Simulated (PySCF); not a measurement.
A PySCF script (with the pyscf-properties extension) for the NMR shieldings of SMILES CC/C(=C/C(F)F)CN[SiH3], C6H13F2NSi, on a GFN2-xTB geometry:

```python
import basis_set_exchange as bse
import numpy as np
from pyscf import gto, dft
from pyscf.prop import nmr

atoms = """
C    -2.589780   -0.755490   -0.682315
C    -1.232416   -0.347210   -1.258844
C    -0.461608    0.481515   -0.274049
C    -0.445477    1.808165   -0.349997
C     0.305326    2.706721    0.582598
F     1.653995    2.501096    0.510603
F     0.114371    4.006444    0.252707
C     0.325977   -0.292770    0.751261
N     1.584002   -0.702594    0.167340
Si    2.378032   -2.172820    0.563785
H    -2.465835   -1.327716    0.233775
H    -3.185217    0.126494   -0.458041
H    -3.132927   -1.366130   -1.398873
H    -1.390689    0.216084   -2.179298
H    -0.650779   -1.240597   -1.492030
H    -0.970204    2.331054   -1.135979
H     0.023081    2.593653    1.643427
H     0.479009    0.303518    1.661682
H    -0.219929   -1.196465    1.028813
H     2.146528    0.095583   -0.087064
H     3.518549   -2.222151   -0.343498
H     1.388781   -3.225557    0.312511
H     2.822458   -2.293841    1.961563
"""
names = dict.fromkeys(["C", "F", "N", "Si", "H"], "pcSseg-1")
basis = {el: gto.basis.parse(bse.get_basis(n, elements=[el], fmt="nwchem")) for el, n in names.items()}
mol = gto.M(atom=atoms, basis=basis, charge=0, verbose=0)
mf = dft.RKS(mol, xc="PBE0")
mf.grids.level = 2
mf.grids.alignment = dft.numint.BLKSIZE   # the property module wants whole blocks of grid points
mf.conv_tol = 1e-9
mf.kernel()

calc = nmr.RKS(mf)   # GIAO
C = mf.mo_coeff
Co = C[:, mf.mo_occ > 0]
resp = mf.gen_response(singlet=True, hermi=2)
def vind(x):   # induced exchange potential for any number of trial vectors
    d = np.einsum("pi,xij,qj->xpq", C, 2 * x.reshape(-1, C.shape[1], Co.shape[1]), Co, optimize=True)
    return np.einsum("xpq,pi,qj->xij", resp(d - d.transpose(0, 2, 1)), C, Co, optimize=True).ravel()
mo1, _ = nmr.rhf.solve_mo1(calc, with_cphf=vind)
sigma = calc.kernel(mo1)
for i, s in enumerate(sigma):   # ppm
    w = np.linalg.eigvalsh((s + s.T) / 2)
    print("%2d %-2s iso %8.1f  s11 %8.1f  s22 %8.1f  s33 %8.1f" % (i, mol.atom_pure_symbol(i), w.mean(), *w))
```

**Question.** Give the expected output.

**Answer.** 
```
 0 C  iso    169.5  s11    153.4  s22    168.5  s33    186.6
 1 C  iso    153.5  s11    139.2  s22    149.6  s33    171.9
 2 C  iso     20.4  s11    -98.3  s22      2.0  s33    157.6
 3 C  iso     58.0  s11    -33.4  s22     85.1  s33    122.4
 4 C  iso     67.7  s11     46.5  s22     65.2  s33     91.3
 5 F  iso    293.3  s11    179.1  s22    335.4  s33    365.4
 6 F  iso    313.9  s11    203.6  s22    350.0  s33    388.0
 7 C  iso    140.2  s11    123.4  s22    137.4  s33    159.9
 8 N  iso    243.6  s11    199.2  s22    242.2  s33    289.4
 9 Si iso    402.9  s11    353.1  s22    378.9  s33    476.7
10 H  iso     30.6  s11     25.9  s22     30.5  s33     35.4
11 H  iso     30.9  s11     26.6  s22     29.4  s33     36.6
12 H  iso     30.4  s11     26.2  s22     27.1  s33     37.9
13 H  iso     29.6  s11     25.2  s22     28.9  s33     34.7
14 H  iso     29.3  s11     25.0  s22     29.6  s33     33.2
15 H  iso     25.9  s11     23.1  s22     24.7  s33     30.1
16 H  iso     24.9  s11     22.1  s22     25.4  s33     27.1
17 H  iso     27.9  s11     24.6  s22     26.6  s33     32.4
18 H  iso     28.8  s11     24.5  s22     29.2  s33     32.6
19 H  iso     31.7  s11     21.7  s22     31.7  s33     41.6
20 H  iso     27.1  s11     23.5  s22     25.1  s33     32.6
21 H  iso     27.1  s11     23.0  s22     26.7  s33     31.8
22 H  iso     26.9  s11     22.9  s22     24.8  s33     32.9
```

These numbers come from an equivalent density-fitted implementation of the same equations, which agrees with the script to about 0.01 ppm for H and up to a few tenths of a ppm for heavy atoms, so last digits may differ.

Size and cost of the density-fitted run: 242 basis functions, 3 min wall time (2.6 min CPU) on 1 thread of an Intel Xeon, shared host; peak memory 1.1 GiB.
